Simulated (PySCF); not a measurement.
## A survey of 19F NMR shifts

Method: shieldings: GIAO PBE0/pcSseg-1, structure optimised with GFN2-xTB, in PySCF 2.14.0 with density-fitted response routines (equivalent nuclei averaged, a single conformation, non-relativistic, no solvent).

Shieldings were converted by a linear fit to measured shifts: 19F: δ = 146.13 − 0.903σ +14.6 on sp3 carbon (rms 6.0 ppm, 223 shifts, 7.0 ppm with the 5 outliers that the fit left out vs CFCl3, solution or neat liquid). Occasional misses reach two or three times the rms, and more in compound classes unlike the fitted ones.

Q: Give the 19F shifts of `C[SiH](C)SC(=S)C(F)(F)F`, `CS[SiH2]S/C=C\C(F)(F)F`, `FC(F)(F)C[C@H]1CS[SiH2]S1`.

A: 
```
                 compound                   environment  δ (ppm)
  C[SiH](C)SC(=S)C(F)(F)F  fluorine of a CF3 group (×3)    -62.2
   CS[SiH2]S/C=C\C(F)(F)F  fluorine of a CF3 group (×3)    -62.4
FC(F)(F)C[C@H]1CS[SiH2]S1  fluorine of a CF3 group (×3)    -66.4
```

Q: Match the shifts -45.6, -64.8, -74.9 ppm to `COc1cc(C(F)(F)F)on1`, `C=CCNC(=O)C(F)(F)F`, `FC(F)(F)S[C@@H]1CSC[SiH2]1`.

A: -45.6: FC(F)(F)S[C@@H]1CSC[SiH2]1 (fluorine of an SCF3 group); -64.8: COc1cc(C(F)(F)F)on1 (fluorine of a CF3 group); -74.9: C=CCNC(=O)C(F)(F)F (fluorine of a CF3 group).

Time and hardware: 6 timed runs behind this (PBE0/pcSseg-1 NMR shielding; inputs of 15 to 17 atoms) took 30 s to 2.1 min of wall time each (median 57 s), on one thread of various Arm Neoverse and Intel Xeon processors. The hosts were shared, so the times are rough.
